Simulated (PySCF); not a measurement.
Compound: C5H9BO2.
Numbering: `[CH2:1]1[CH2:2][O:3][B:4]([CH:5]2[CH2:6][CH2:7]2)[O:8]1` (hydrogens: H9, H10 on C1; H11, H12 on C2; H13 on C5; H14, H15 on C6; H16, H17 on C7)

Structure used (PBE0-D3(BJ)/def2-SVP), in Å, numbered top down from 1:
```xyz
17
C5H9BO2 angstrom
C      2.318    0.856   -0.432
C      1.937   -0.517   -1.020
O      0.637   -0.775   -0.524
B      0.181    0.359    0.099
C     -1.240    0.480    0.693
C     -2.393   -0.187   -0.032
C     -1.904   -0.765    1.245
O      1.119    1.355    0.131
H      2.693    1.557   -1.193
H      3.085    0.774    0.357
H      2.624   -1.319   -0.706
H      1.913   -0.507   -2.123
H     -1.476    1.419    1.203
H     -3.353    0.336   -0.031
H     -2.168   -0.719   -0.961
H     -2.523   -0.651    2.139
H     -1.334   -1.697    1.204
```

Method: PySCF 2.14.0, PBE0-D3(BJ)/def2-SVP geometry optimisation, gas phase.

Masses are those of the commonest isotopes; rigid-rotor values at the optimised geometry. The values belong to one conformer with, in the numbering `[CH2:1]1[CH2:2][O:3][B:4]([CH:5]2[CH2:6][CH2:7]2)[O:8]1`, O3–B4–C5–C6 -37°.

Task: Give the principal moments of inertia and the rotational constants in MHz.

Result: Ia = 95.87, Ib = 377.97, Ic = 427.86 u·Å²; 505379 MHz·u·Å²/I gives A = 5271, B = 1337, C = 1181 MHz.

Task: What kind of rotor is it?

Result: A near-prolate asymmetric top; Ray's κ = -0.924.

Task: Is it planar, by Δ = Ic − Ia − Ib?

Result: Not planar: Δ = Ic − Ia − Ib = -45.98 u·Å². For a rigid frame Δ = −2 Σ m c², so Σ m c² = 22.99 u·Å² lies off the ab plane: 9.63 from hydrogen and 13.36 from heavier atoms. The atom farthest from that plane is 1.28 Å away.

Task: Give the other two planar moments, Paa and Pbb, and the rms extents of the mass along the axes.

Result: Paa = Σ m a² = (Ib + Ic − Ia)/2 = 354.98 and Pbb = Σ m b² = (Ia + Ic − Ib)/2 = 72.88 u·Å². With the mass M = 112.07 u, the rms extents √(P/M) along a, b and c are 1.78, 0.81, 0.45 Å.

Task: Where do the levels up to J = 2 lie, in MHz?

Result: Above 0(0,0):
J = 1: 1(0,1) 2518, 1(1,1) 6453, 1(1,0) 6608
J = 2: 2(0,2) 7550, 2(1,2) 11333, 2(1,1) 11801, 2(2,1) 23604, 2(2,0) 23608
Those of J = 1 are B + C, A + C and A + B.

Task: Which lines would a microwave search look for?

Result: The dipole components are |μa| = 1.50 D, |μb| = 0.52 D, |μc| = 0.00 D. Intensities carry the squares of the components, which stand as 1.00 : 0.12 : 0.00 (a : b : c). Some lines, for components of 0.1 D or more:

| type | branch | J(Ka,Kc) | MHz | lower level (cm⁻¹) |
| --- | --- | --- | --- | --- |
| a | R | 2(1,2) ← 1(1,1) | 4881 | 0.215 |
| a | R | 3(1,3) ← 2(1,2) | 7318 | 0.378 |
| b | Q | 5(2,3) ← 5(1,4) | 11044 | 1.432 |
| b | Q | 2(2,1) ← 2(1,2) | 12271 | 0.378 |
| a | R | 5(2,3) ← 4(2,2) | 12671 | 1.377 |
| b | R | 4(1,4) ← 3(0,3) | 13317 | 0.503 |
| b | Q | 5(3,2) ← 5(2,3) | 19946 | 1.800 |
| b | Q | 3(3,1) ← 3(2,2) | 20064 | 1.039 |
| b | R | 4(2,2) ← 3(1,3) | 22645 | 0.622 |
| b | R | 3(3,1) ← 2(2,0) | 27614 | 0.787 |
| b | R | 5(3,3) ← 4(2,2) | 32615 | 1.377 |
| b | R | 5(3,2) ← 4(2,3) | 32685 | 1.375 |
| b | R | 4(4,0) ← 3(3,1) | 38159 | 1.709 |

PBE0-D3(BJ)/def2-SVP frequencies: not computed here. These are rigid-rotor constants of the computed structure; measured ground-state constants (B0) also hold zero-point vibration. Quadrupole hyperfine structure (11B) is left out.

Run time: the PBE0-D3(BJ)/def2-SVP geometry optimisation behind this (17 atoms in its input) took 2.9 min of wall time on one thread of Arm Neoverse N1, with a peak memory of 0.63 GiB. The host was shared, so the time is rough.
